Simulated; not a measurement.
All-electron atom: Np I in [Rn] 5f4 6d1 7s2. Method: scalar-relativistic Kohn-Sham, LDA (Slater exchange, Perdew-Wang correlation), spin-polarised, spherical densities, finite nucleus; open shells are filled with parallel spins first (spin-orbit coupling, left out, can overturn this in heavy ions); Fermi nuclear charge, rms radius 5.7436 fm; computed with a radial shooting solver on a logarithmic mesh with Libxc functionals.

X-ray form factor f0, the Fourier transform of the density (f0(0) = 93):

sin(theta)/lambda (1/angstrom)  f0 (electrons)
0.05                                    91.265
0.1                                     87.245
0.15                                    82.612
0.2                                     78.005
0.25                                    73.570
0.3                                     69.401
0.4                                     62.068
0.5                                     55.971
0.6                                     50.780
0.8                                     42.332
1                                       35.881
1.25                                    29.668
1.5                                     24.726
2                                       17.904

Cost: the run behind this took 0.45 s of wall time on one thread (processor not recorded).
